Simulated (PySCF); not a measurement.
The PySCF input:
```python
from pyscf import gto, scf, dft

mol = gto.M(
    atom='''
P    -0.959752   -0.553332   -0.015011
P     0.996624    0.474180   -0.009696
H    -1.501862    0.327061    0.997093
H    -1.435565    0.384038   -1.064941
H     1.456407   -0.324726    1.083560
H     1.517799   -0.262623   -1.012114
''',
    basis='6-31g',
    charge=0,
    spin=0,
    verbose=4,
)

mf = dft.RKS(mol)
mf.xc = 'pbe0'
mf.kernel()
g = mf.nuc_grad_method()
grad = g.kernel()
```

Q: Give the HOMO-LUMO gap at the level PBE0/6-31G, gradient in PySCF.

A: 6.67 eV

Q: Predict the HOMO energy from PBE0/6-31G, gradient.

A: -6.78 eV

Q: Estimate the dipole moment that PBE0/6-31G, gradient returns for this input.

A: 0.27 D

Q: What number of basis functions does PBE0/6-31G, gradient give?

A: 34

Q: What is the computed Mulliken (on the basis functions themselves) charges in atom order (PBE0/6-31G, gradient)?

A: P1 -0.04, P2 -0.04, H3 0.02, H4 0.02, H5 0.02, H6 0.02
